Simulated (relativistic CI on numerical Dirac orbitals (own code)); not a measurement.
**Bh LXXIII: sensitivity of the levels to the model**

Base calculation: Dirac-Coulomb-Breit CI, orbitals from a KLI potential per configuration, model QED, unscaled Slater integrals.

CI space (outside the closed core [Ar] 3d10): 4s²4p⁵, 4s²4p⁴4d, 4s4p⁶, 4s²4p⁴4f, 4s4p⁵4d, 4s4p⁵4f, 4s²4p³4d4f, 4s4p⁴4d², 4p⁶4d, 4p⁶4f, 4p⁵4d², 4p⁴4d³, 4p⁴4d²4f. Double excitations out of closed p, d and f shells are left out; levels of such configurations are missing from the list, as are those of other unlisted configurations, and high levels can miss mixing partners.

Variants: (1) P86 correlation estimate; (2) Breit term removed; (3) one mean potential for all configurations. Shifts of the energy above 4s²4p⁵ ²P°3/2, in eV, for the lowest level and the first level of each name with at least 55 % of one term (blank where a level changes its place among those of its configuration and J or its character, or is not in the variant):

| Level | Base | Δ(1) | Δ(2) | Δ(3) |
| --- | --- | --- | --- | --- |
| 4s²4p⁵ ²P°3/2 | 0.000 | 0.000 | 0.000 | 0.000 |
| 4s²4p⁴4d ²D3/2 | 294.867 | +0.238 | +1.132 | -0.207 |
| 4s²4p⁴4d ⁴F9/2 | 406.619 | +0.238 | +3.758 | -0.209 |
| 4s²4p⁴4d ²P1/2 | 414.587 | +0.238 | +3.411 | -0.209 |
| 4s²4p⁴4d ²D5/2 | 429.150 | +0.239 | +3.266 | -0.209 |
| 4s²4p⁵ ²P°1/2 | 710.597 | +0.181 | +6.657 | -0.053 |
| 4s²4p⁴4f ⁴D°1/2 | 741.492 | +1.865 | +4.699 | -0.512 |
| 4s²4p⁴4f ⁴G°11/2 | 778.369 | +2.048 | +6.403 | -0.568 |
| 4s²4p⁴4f ²F°7/2 | 787.764 | +2.047 | +5.997 | -0.581 |
| 4s4p⁶ ²S1/2 | 921.296 | +0.052 | +2.630 | -0.050 |
| 4s²4p⁴4d ⁴D1/2 | 975.123 | +0.258 | +8.082 | -0.221 |

At this charge energies of transitions that change n are usually good to better than 1 %, and those within a shell (Δn = 0) to a few per cent.

Ionisation energy from the two ground configurations alone: base 5637.72 eV; P86 correlation estimate 5639.72 eV; Breit term removed 5644.93 eV. The NIST ASD value (theoretical) is 5640 eV.

LS names give the leading component of a level, which can be under half, so a name can repeat, a term be missing and a line seem to break the LS rules.

Cost: 4 timed runs behind this took 2 to 2.4 s of wall time each, on one thread of Arm Neoverse N1. The hosts were shared with other jobs, which can slow a run.
